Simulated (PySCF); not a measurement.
Species: C4H6FGa.
Bonds: F1–Ga2, Ga2–C3, C3–C4 (double), C4–C5, C5–C6, Ga2–C6. Hydrogens: H7 on C3; H8 on C4; H9, H10 on C5; H11, H12 on C6.

Jobs on this species (12 atoms, 70 electrons) with PySCF (density fitting). Hardware of each: an Arm Neoverse V1 with one thread, shared host. The host was shared with other jobs, so the times are rough. Peak memory is the resident size of the whole Python process, interpreter and libraries included.

| level and settings | work | basis functions | SCF cycles | wall time | peak memory |
| --- | --- | --- | --- | --- | --- |
| PBE0/pcSseg-0 | shieldings, ring-centre shieldings, charges and field gradients | 82 | ? | ? | ? |
| PBE0/cc-pVDZ | shieldings, ring-centre shieldings, charges and field gradients | 127 | ? | ? | ? |
| BP86/pcSseg-1 | shieldings, ring-centre shieldings | 156 | 14 | 28 s | 0.96 GiB |
| PBE0/aug-cc-pVDZ | shieldings, ring-centre shieldings, charges and field gradients | 205 | 12 | 31 s | 0.94 GiB |
| PBE0/pcSseg-1 | shieldings, ring-centre shieldings | 156 | 12 | 23 s | 0.87 GiB |
| PBE0/cc-pVTZ | shieldings, ring-centre shieldings, charges and field gradients | 277 | 12 | 49 s | 1.1 GiB |
| HF/pcSseg-1 | shieldings, ring-centre shieldings | 156 | 10 | 12 s | 0.84 GiB |
| BLYP/pcSseg-1 | shieldings, ring-centre shieldings | 156 | 15 | 28 s | 0.96 GiB |
| B97-D/pcSseg-1 | shieldings, ring-centre shieldings | 156 | 14 | 26 s | 0.96 GiB |

Q: Fill in the missing figures.

A: 
- PBE0/pcSseg-0; shieldings, ring-centre shieldings, charges and field gradients: 8.1 s, 0.49 GiB, 12 SCF cycles
- PBE0/cc-pVDZ; shieldings, ring-centre shieldings, charges and field gradients: 16 s, 0.76 GiB, 12 SCF cycles

Q: What do all jobs in the table cost together?

A: About 3.7 min; the longest takes about 22 % of that, and about 6 times as long as the shortest.
